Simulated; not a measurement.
C4H7FSi can be A, `C[SiH2]C1=C(F)C1`, or B, `CC1(F)C=C1[SiH3]`.

Gas-phase electronic energies from the program, PBE0-D4/def2-TZVP geometries. CBS: MP2 limit from def2 TZ/QZ plus the TZ coupled-cluster correction, frozen cores. Functionals use def2-TZVPP. B3LYP here is the variant with VWN-RPA as its local correlation; programs differ in this. Each species was taken in one conformer, which may not be the lowest.

A:

Z-matrix (Å, degrees):
```
C
Si 1 1.866
H 1 1.092 2 110.7
H 1 1.092 2 110.6 3 120.0
H 1 1.092 2 110.7 3 -120.0
C 2 1.835 1 110.8 3 60.0
H 2 1.488 1 111.1 3 -179.9
H 2 1.488 1 111.1 3 -60.1
C 6 1.287 2 157.2 1 -0.0
C 6 1.580 2 143.3 1 180.0
F 9 1.309 6 146.6 2 -0.0
H 10 1.091 6 118.3 2 -72.5
H 10 1.091 6 118.3 2 72.5
```

B:

Z-matrix (Å, degrees):
```
C
C 1 1.497
H 1 1.092 2 110.4
H 1 1.090 2 110.4 3 -120.3
H 1 1.093 2 110.5 3 119.4
F 2 1.395 1 108.8 3 -58.8
C 2 1.448 1 127.1 3 153.2
C 2 1.483 1 125.9 3 85.7
H 7 1.079 2 147.9 1 72.0
Si 8 1.843 2 146.6 1 -69.3
H 10 1.484 8 110.2 2 -178.9
H 10 1.483 8 109.0 2 -58.1
H 10 1.485 8 108.8 2 60.8
```

(1) Which isomer does CCSD(T)/CBS put lower? Give the gap. (Estimate.)

(2) Give E(B) − E(A) in kJ/mol with MP2/def2-TZVPP, PBE-D4, B3LYP-D4, B2PLYP, ωB97M-V, CCSD(T)/def2-TZVPP, r2SCAN-D4. (An estimate is asked.)

Largest T1 diagnostic: 0.011.

## Answers

(1) Computed: B, by 13.7 kJ/mol.

(2) The program gave: MP2/def2-TZVPP -9.7, PBE-D4 -4.5, B3LYP-D4 -10.5, B2PLYP -9.6, ωB97M-V -11.3, CCSD(T)/def2-TZVPP -11.0, r2SCAN-D4 -8.5. None reverses the order clearly.

From PBE to PBE0 (25 % exact exchange), in def2-TZVPP and without D4, E(B) − E(A) moves by −3.4 kJ/mol. In def2-TZVPP, CCSD(T) changes the Hartree–Fock value by +9.2 kJ/mol (the triples alone add +1.5 kJ/mol) and MP2 changes it by +10.6 kJ/mol.

Wall times of runs on species here (13 atoms): PBE-D4/def2-TZVPP single point (2 runs), 3.4 to 3.8 s each; r2SCAN-D4/def2-TZVPP single point (2 runs), 6 to 6.5 s each; B3LYP-D4/def2-TZVPP single point (2 runs), 6.5 to 7 s each; wB97M-V/def2-TZVPP single point (2 runs), 13 to 15 s each; PBE0-D4/def2-TZVP relaxation (2 runs), 48 s each; CCSD(T)/def2-TZVPP single point (2 runs), 7.9 to 17 min each. They ran on 4 threads of Arm Neoverse V2 or Intel Xeon at 2.6 GHz. The hosts were shared, so the times are rough. The program was a development build.
